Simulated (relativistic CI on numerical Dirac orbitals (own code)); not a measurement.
What each ingredient does to the levels of Ts⁶⁷⁺

Base calculation: Dirac-Coulomb-Breit CI, separate exchange-only KLI orbitals for each configuration, model QED, unscaled Slater integrals.

Configuration list (outside the closed core [Ar] 3d10): 4s²4p⁶4d¹⁰4f⁴, 4s²4p⁶4d⁹4f⁵, 4s²4p⁶4d¹⁰4f³5s, 4s²4p⁵4d¹⁰4f⁵, 4s²4p⁶4d¹⁰4f²5s², 4s²4p⁶4d¹⁰4f³5p, 4s²4p⁶4d⁹4f⁴5s, 4s²4p⁶4d¹⁰4f²5s5p, 4s4p⁶4d¹⁰4f⁵, 4s²4p⁶4d⁹4f³5s², 4s²4p⁶4d¹⁰4f³5d, 4s²4p⁶4d¹⁰4f²5s5d, 4s²4p⁶4d¹⁰4f²5p², 4s²4p⁶4d¹⁰4f³5f, 4s²4p⁶4d¹⁰4f³5g, 4s²4p⁶4d¹⁰4f²5p5d, 4p⁶4d¹⁰4f⁶, 4s²4p⁶4d¹⁰4f³6s, 4s²4p⁵4d¹⁰4f³5s², 4s²4p⁶4d¹⁰4f³6d. Levels of other configurations are missing.

Variants: (1) valence Slater integrals scaled by 0.9; (2) only the first configuration; (3) one mean potential for all configurations. Shifts of the energy above 4s²4p⁶4d¹⁰4f⁴ ³H4, in cm⁻¹, for the lowest level and the first level of each name with at least 55 % of one term (blank where a level changes its place among those of its configuration and J or its character, or is not in the variant):

```tsv
Level	Base	Δ(1)	Δ(2)	Δ(3)
4s²4p⁶4d¹⁰4f⁴ ³H4	0	0	0	0
4s²4p⁶4d¹⁰4f⁴ ³P0	217554	-20507	+3044	+9
4s²4p⁶4d¹⁰4f⁴ ⁵I5	403871	+4532	-583	-263
4s²4p⁶4d¹⁰4f⁴ ⁵I6	840767	+5181	-808	-524
4s²4p⁶4d¹⁰4f⁴ ⁵F2	911847	-1061	+390	-519
4s²4p⁶4d¹⁰4f⁴ ³M9	927908	-4892	-877	-534
4s²4p⁶4d¹⁰4f⁴ ³P1	930112	-2671	+1093	-521
4s²4p⁶4d¹⁰4f⁴ ³L8	936480	-5084	-523	-535
4s²4p⁶4d¹⁰4f⁴ ¹N10	989684	-11256	-156	-540
4s²4p⁶4d¹⁰4f⁴ ⁵D0	1070190	-15579	+4140	-515
```

At this charge energies of transitions that change n are usually good to better than 1 %, and those within a shell (Δn = 0) to a few per cent.

Ionisation energy from the two ground configurations alone: base 4669.61 eV.

LS names give the leading component of a level, which can be under half, so a name can repeat, a term be missing and a line seem to break the LS rules.

Timing: 4 timed runs behind this took 0.12 to 13 s of wall time each, on one thread (processor not recorded).
